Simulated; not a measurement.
Results of a calculation; reference values are marked as such.
Problem. The actinium ion Ac3+, [Rn]. Code: a radial shooting solver on a logarithmic mesh with Libxc functionals. Model: non-relativistic Kohn-Sham, r2SCAN, spin-polarised, spherical densities, point nucleus; meta-GGA in the generalised Kohn-Sham scheme. Every spin shell is full or empty, so the densities are truly spherical. Functionals are evaluated on that one density, not self-consistently. Rank these orbital-free kinetic functionals by their error against the exact value of the orbitals, and give that value: Thomas-Fermi, von Weizsacker, TF + vW, TF + vW/9, TF + vW/5, LC94, APBEK, revAPBEK, Perdew 92, Thakkar, Pearson, LKT, PG1, DePristo-Kress, Ernzerhof.

Solution. Exact: 23720.6 hartree. From best to worst, with 100 (|E| - |E exact|)/|E exact| (equal figures are ties): LC94 +0.05, APBEK +0.07, DePristo-Kress -0.18, revAPBEK +0.20, Ernzerhof -0.45, Perdew 92 -0.64, TF + vW/9 -0.64, Pearson -0.78, Thakkar -0.79, TF + vW/5 +2.39, Thomas-Fermi -4.44, PG1 +11.93, LKT +15.31, TF + vW +29.73, von Weizsacker -65.83.

Time and hardware: the run behind this took 0.29 s of wall time on one thread (processor not recorded).
